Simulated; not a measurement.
Calculated with an electronic-structure code (gas phase, PBE0-D4/def2-TZVP geometries, no zero-point term in ΔE). CCSD(T)/CBS is the MP2 limit (def2-TZVPP, def2-QZVPP) plus CCSD(T) − MP2 in def2-TZVPP, frozen cores. This one scheme is used for every species. Functionals use def2-TZVPP. B3LYP here is the variant with VWN-RPA as its local correlation; programs differ in this. HSE06 is defined as in plane-wave codes. Scalar relativity is left out up to krypton. One conformer a species, not always the lowest.

`C[N](C)[Zn][F]` + H₂ → `[F][ZnH]` + `CNC`  (hydrogenolysis of a Zn–N bond)

`C[N](C)[Zn][F]`:

```xyz
11

C     0.331    0.354   -1.238
N    -0.142   -0.178    0.012
C     0.060    0.724    1.113
Zn   -0.696   -1.872    0.214
F    -1.280   -3.505    0.404
H     1.411    0.572   -1.216
H    -0.181    1.296   -1.490
H     0.155   -0.340   -2.063
H     1.124    0.963    1.267
H    -0.320    0.307    2.049
H    -0.463    1.679    0.947
```

H₂:

Z-matrix (Å, degrees):
```
H
H 1 0.746
```

`[F][ZnH]`:

Z-matrix (Å, degrees):
```
Zn
F 1 1.750
H 1 1.507 2 180.0
```

`CNC`:

Z-matrix (Å, degrees):
```
C
N 1 1.445
H 1 1.094 2 109.4
H 1 1.092 2 110.0 3 117.9
H 1 1.104 2 114.0 3 -120.2
C 2 1.445 1 112.8 3 65.3
H 2 1.011 1 109.8 3 -171.9
H 6 1.104 2 114.0 1 54.9
H 6 1.094 2 109.4 1 -65.3
H 6 1.092 2 110.0 1 176.8
```

```tsv
level	ΔE (kJ/mol)	difference from CCSD(T)/CBS
LDA (SPW92)	-31.1	-4.7
PBE-D4	-32.0	-5.6
revPBE-D4	-29.4	-3.0
BLYP-D4	-28.6	-2.2
r2SCAN-D4	-31.0	-4.6
B97M-V	-45.9	-19.5
PBE0-D4	-37.4	-11.0
B3LYP-D4	-34.2	-7.8
r2SCANh-D4	-33.2	-6.8
r2SCAN0-D4	-36.2	-9.8
HSE06-D4	-37.3	-10.9
BHLYP-D4	-39.9	-13.5
ωB97X-V	-35.0	-8.6
ωB97M-V	-37.7	-11.3
B2PLYP	-33.7	-7.3
PBE	-37.1	-10.7
revPBE	-40.1	-13.7
BLYP	-39.1	-12.7
r2SCAN	-32.3	-5.9
PBE0	-42.0	-15.6
B3LYP	-42.6	-16.2
r2SCANh	-34.7	-8.3
r2SCAN0	-37.9	-11.5
HSE06	-41.7	-15.3
BHLYP	-47.3	-20.9
CAM-B3LYP	-41.5	-15.1
LC-ωPBE	-37.9	-11.5
RPA@PBE/def2-TZVPP	-30.2	-3.8
HF/def2-SVP	-56.1	-29.7
MP2/def2-SVP	-24.6	1.8
CCSD/def2-SVP	-35.7	-9.3
CCSD(T)/def2-SVP	-32.6	-6.2
HF/def2-TZVPP	-58.5	-32.1
MP2/def2-TZVPP	-19.4	7.0
SCS-MP2/def2-TZVPP	-25.8	0.6
HF/def2-QZVPP	-56.3	-29.9
MP2/def2-QZVPP	-16.7	9.7
SCS-MP2/def2-QZVPP	-23.4	3.0
HF/CBS(def2)	-56.0	-29.6
CCSD/CBS(def2)	-31.8	-5.4
CCSD(T)/CBS	-26.4	0
```

Largest T1 diagnostic among the species: 0.018.

From BLYP to BHLYP (50 % exact exchange), in def2-TZVPP and without D4, ΔE moves by −8.2 kJ/mol. In def2-TZVPP, CCSD(T) changes the Hartree–Fock value by +28.8 kJ/mol (the triples alone add +5.4 kJ/mol) and MP2 by +39.1 kJ/mol.

CCSD(T)/CBS has its own doubt, a few kJ/mol, so smaller differences from it don't rank the levels.

Wall-clock times of runs on species here (2 to 11 atoms): CCSD(T)/def2-QZVPP single point, 0.15 s on 2 threads; PBE0-D4/def2-TZVPP single point (4 runs), 0.05 to 6 s each on 2 to 4 threads; B3LYP-D4/def2-TZVPP single point (4 runs), 0.1 to 8.5 s each on 2 to 4 threads; LC-wPBE/def2-TZVPP single point (2 runs), 0.91 to 3.9 s each on 2 to 4 threads; wB97M-V/def2-TZVPP single point (4 runs), 0.15 to 19 s each on 2 to 4 threads; PBE0-D4/def2-TZVP vibrational analysis (4 runs), 0.15 s to 3.8 min each on 2 to 4 threads. They ran on AMD EPYC 7R13 or Arm Neoverse V1 (where recorded). Some hosts were shared with other jobs. The program was a development build.
